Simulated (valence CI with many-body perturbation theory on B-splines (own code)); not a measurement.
## E1 transitions of Mt⁶⁺

Computed by configuration interaction combined with many-body perturbation theory (CI+MBPT): three valence electrons over a frozen Dirac-Fock core [Rn] 5f14, radial functions for each j: 7 s, 7 p, 8 d, 6 f, 4 g, 1 h, with the one-electron correlation potential Σ1 (screened to all orders), the two-electron term Σ2, the three-electron term Σ3, Breit, model QED; selected single and double excitations, second order for the rest (own B-spline code, finite nucleus).

No measured spectrum was set against this ion. As an estimate, terms of the open shell hold to 2 to 4 % of their energy, and close levels can change places; different configurations can be misplaced against each other by 1,000 to 8,000 cm⁻¹. The list stops below the first excitations out of the core. The start configuration was taken from a lighter ion of the sequence.

Lines 251 to 300 of 562 in falling wavelength, among levels below 260180 cm⁻¹, chosen from the strongest by gf and those to the six lowest levels. Wavelengths and rates use the calculated energies, so an error of 2000 cm⁻¹ moves a line at 659.0 Å by 1.3 % and its rate by three times that or more. Electric multipoles are in the length gauge, E1 and E2 with the static RPA response of the core. Weak lines are less certain than strong ones. Lines between different terms over intervals too small for the method are left out, as are lines whose strength nearly cancels. Where a level lies close to another of its J and parity, the split of strength between their lines is uncertain. The highest levels of a list are the least certain.

Levels are named by their leading jj configuration (3d3/2^4 stands for four electrons in 3d with j = 3/2), which in mixed levels can hold well under half, so a name can repeat and another be missing. Letters in brackets count levels of one name in rising energy.

```csv
λ vac (Å),Upper,Lower,A (s⁻¹),S (a.u.)
659.0,(6d3/2^2 7p3/2) J=5/2,(6d3/2^2 7s) J=3/2,2.04e+09,1.73e+00
658.7,(6d3/2 6d5/2 7p1/2) J=5/2 [a],(6d3/2^2 6d5/2) J=3/2,1.50e+09,1.27e+00
658.4,(6d3/2 6d5/2 7p3/2) J=5/2 [a],(6d3/2 6d5/2 7s) J=7/2 [a],1.11e+09,9.41e-01
657.8,(6d3/2^2 7p3/2) J=3/2 [b],(6d3/2^2 7s) J=1/2,5.49e+09,3.09e+00
656.6,(6d3/2 6d5/2 7p3/2) J=5/2 [d],(6d3/2 6d5/2 7s) J=5/2 [b],8.59e+07,7.20e-02
655.5,(6d3/2 6d5/2 7p3/2) J=5/2 [b],(6d3/2 6d5/2 7s) J=3/2 [a],4.96e+08,4.14e-01
653.8,(6d5/2^2 7p1/2) J=3/2,(6d3/2 6d5/2^2) J=5/2 [b],9.36e+08,5.16e-01
653.1,(6d5/2^2 7p1/2) J=9/2,(6d3/2 6d5/2^2) J=11/2,2.16e+09,2.98e+00
652.5,(6d5/2^2 7p1/2) J=3/2,(6d3/2 6d5/2^2) J=5/2 [a],1.98e+08,1.09e-01
651.6,(6d3/2 6d5/2 7p3/2) J=7/2 [b],(6d5/2^3) J=5/2,8.81e+08,9.63e-01
651.2,(6d5/2 7s 7p1/2) J=7/2,(6d3/2 6d5/2 7s) J=5/2 [b],5.03e+08,5.48e-01
651.1,(6d5/2^2 7p1/2) J=5/2,(6d3/2 6d5/2^2) J=5/2 [b],3.29e+08,2.69e-01
650.5,(6d3/2^2 7p3/2) J=5/2,(6d3/2 6d5/2^2) J=7/2 [b],2.14e+08,1.75e-01
649.8,(6d5/2^2 7p1/2) J=5/2,(6d3/2 6d5/2^2) J=5/2 [a],4.06e+07,3.30e-02
647.8,(6d3/2 6d5/2 7p1/2) J=3/2 [a],(6d3/2^2 6d5/2) J=1/2,1.83e+09,9.81e-01
646.9,(6d3/2 6d5/2 7p3/2) J=3/2 [b],(6d3/2 6d5/2 7s) J=5/2 [a],1.80e+08,9.64e-02
642.7,(6d3/2^2 7p1/2) J=3/2,(6d3/2^3) J=3/2,4.67e+09,2.45e+00
642.2,(6d3/2 6d5/2 7p3/2) J=5/2 [b],(6d3/2 6d5/2 7s) J=5/2 [a],1.28e+09,1.00e+00
641.5,(6d3/2 6d5/2 7p3/2) J=7/2 [c],(6d3/2 6d5/2 7s) J=5/2 [a],3.36e+08,3.51e-01
640.7,(6d3/2 6d5/2 7p1/2) J=7/2 [a],(6d3/2^2 6d5/2) J=5/2 [a],7.54e+08,7.83e-01
639.8,(6d3/2 7s 7p1/2) J=3/2 [a],(6d3/2^2 7s) J=3/2,5.09e+09,2.63e+00
638.6,(6d3/2 6d5/2 7p3/2) J=5/2 [c],(6d3/2 6d5/2 7s) J=3/2 [a],5.59e+09,4.31e+00
638.3,(6d3/2 6d5/2 7p1/2) J=1/2,(6d3/2^2 6d5/2) J=1/2,8.80e+08,2.26e-01
637.7,(6d3/2^2 7p3/2) J=3/2 [a],(6d3/2 6d5/2^2) J=5/2 [b],7.95e+08,4.07e-01
637.4,(6d3/2 6d5/2 7p3/2) J=7/2 [b],(6d3/2 6d5/2 7s) J=7/2 [a],8.03e+08,8.22e-01
637.1,(6d3/2 6d5/2 7p1/2) J=5/2 [a],(6d3/2^2 6d5/2) J=5/2 [a],1.91e+09,1.46e+00
636.5,(6d3/2^2 7p3/2) J=3/2 [a],(6d3/2 6d5/2^2) J=5/2 [a],8.90e+07,4.53e-02
636.1,(6d3/2 6d5/2 7p1/2) J=9/2,(6d3/2^2 6d5/2) J=9/2,2.58e+09,3.28e+00
636.0,(6d3/2 7s 7p1/2) J=1/2,(6d3/2 6d5/2^2) J=3/2 [b],3.49e+08,8.85e-02
635.0,(6d3/2 7s 7p1/2) J=5/2,(6d3/2^2 7s) J=5/2,3.32e+09,2.52e+00
634.6,(6d3/2 7s 7p1/2) J=5/2,(6d3/2 6d5/2^2) J=3/2 [b],8.57e+07,6.49e-02
634.2,(6d5/2 7s 7p1/2) J=7/2,(6d3/2 6d5/2 7s) J=9/2,3.85e+09,3.88e+00
633.8,(6d3/2 6d5/2 7p1/2) J=3/2 [a],(6d3/2^2 6d5/2) J=3/2,2.80e+08,1.41e-01
632.4,(6d3/2 6d5/2 7p3/2) J=5/2 [d],(6d3/2 6d5/2 7s) J=3/2 [a],3.00e+08,2.25e-01
632.2,(6d5/2 7s 7p1/2) J=5/2,(6d3/2 6d5/2 7s) J=7/2 [a],1.27e+09,9.49e-01
632.0,(6d3/2^2 7p3/2) J=5/2,(6d3/2 6d5/2^2) J=5/2 [b],1.33e+09,9.92e-01
632.0,(6d3/2 6d5/2 7p3/2) J=3/2 [a],(6d3/2^2 7s) J=1/2,1.39e+09,6.92e-01
631.7,(6d3/2 6d5/2 7p3/2) J=5/2 [b],(6d5/2^3) J=5/2,4.18e+08,3.12e-01
631.0,(6d3/2 6d5/2 7p3/2) J=7/2 [c],(6d5/2^3) J=5/2,2.98e+08,2.95e-01
630.1,(6d3/2 7s 7p1/2) J=3/2 [b],(6d3/2^2 7s) J=5/2,1.76e+09,8.68e-01
629.6,(6d3/2 7s 7p1/2) J=3/2 [b],(6d3/2 6d5/2^2) J=3/2 [b],1.37e+08,6.77e-02
629.2,(6d3/2 6d5/2 7p1/2) J=9/2,(6d3/2^2 6d5/2) J=7/2,3.95e+08,4.86e-01
627.8,(6d3/2^2 7p3/2) J=7/2,(6d3/2 6d5/2^2) J=5/2 [b],1.74e+09,1.70e+00
627.7,(6d5/2^2 7p1/2) J=7/2,(6d3/2 6d5/2^2) J=9/2,1.33e+09,1.30e+00
626.7,(6d3/2^2 7p3/2) J=7/2,(6d3/2 6d5/2^2) J=5/2 [a],7.39e+07,7.19e-02
626.3,(6d3/2 6d5/2 7p1/2) J=5/2 [b],(6d3/2^2 6d5/2) J=7/2,2.78e+09,2.02e+00
626.0,(6d3/2 6d5/2 7p3/2) J=5/2 [c],(6d3/2 6d5/2 7s) J=5/2 [a],3.39e+09,2.46e+00
625.5,(6d5/2^2 7p1/2) J=3/2,(6d3/2 6d5/2^2) J=1/2,1.35e+09,6.52e-01
624.9,(6d5/2^2 7p1/2) J=3/2,(6d3/2 6d5/2^2) J=3/2 [a],1.45e+09,6.96e-01
624.7,(6d3/2 6d5/2 7p1/2) J=1/2,(6d3/2^2 6d5/2) J=3/2,3.02e+09,7.26e-01
```

Cost: the calculation behind this needed 98 s of wall time on one thread of Arm Neoverse V1. The host was shared, so the time is rough.
